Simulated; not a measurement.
All-electron atom: Ho3+ in [Xe] 4f10 (the NIST ground configuration).

Calculated with a radial shooting solver on a logarithmic mesh with Libxc functionals: scalar-relativistic Kohn-Sham, SCAN, spin-polarised, spherical densities, finite nucleus; open shells are filled with parallel spins first (spin-orbit coupling, left out, can overturn this in heavy ions); meta-GGA in the generalised Kohn-Sham scheme; Fermi nuclear charge, rms radius 5.2022 fm.

Energy parts (eV):
| part | energy |
|---|---|
| total | -343287.88 |
| kinetic | 371223.13 |
| electron-nucleus | -839163.34 |
| Hartree | 132013.91 |
| exchange-correlation | -7361.58 |

Orbitals (lengths in bohr, moments of r in powers of bohr; <r^-3> diverges for s and p1/2; r(90%) holds 90 % of the orbital's charge):
orbital,occ.,eigenvalue (eV),r(90%),<r^-3>,<r>
1s down,1,-55598.80,0.0376,-,0.02074
1s up,1,-55598.80,0.0376,-,0.02074
2s up,1,-9350.467,0.136,-,0.08805
2s down,1,-9350.379,0.136,-,0.08805
2p up,3,-8283.331,0.127,13550,0.07806
2p down,3,-8283.267,0.127,13550,0.07806
3s up,1,-2125.444,0.337,-,0.2296
3s down,1,-2123.386,0.336,-,0.2294
3p up,3,-1797.081,0.342,2904,0.2288
3p down,3,-1794.951,0.342,2909,0.2286
3d up,5,-1380.277,0.324,385.7,0.2081
3d down,5,-1378.546,0.323,386.5,0.2079
4s up,1,-452.6744,0.743,-,0.5181
4s down,1,-448.1570,0.744,-,0.5185
4p up,3,-343.9362,0.797,652.2,0.5488
4p down,3,-339.4626,0.799,649.7,0.5495
4d up,5,-196.7303,0.892,73.28,0.5941
4d down,5,-192.2344,0.896,72.83,0.5958
5s up,1,-81.6497,1.79,-,1.245
5s down,1,-80.6572,1.82,-,1.262
5p up,3,-55.4204,2.11,89.62,1.447
5p down,3,-54.6663,2.13,86.77,1.461
4f up,7,-36.8161,1.32,10.55,0.7750
4f down,3,-32.5404,1.37,10.24,0.7987

The highest occupied level is 4f down at -32.540 eV. The spin density at the nucleus is 3.62 e/bohr^3 (1s 0.03, 2s -1.33, 3s -17.31, 4s 6.99, 5s 15.25).

Cost: the calculation behind this took 0.34 s of wall time on one thread (processor not recorded).
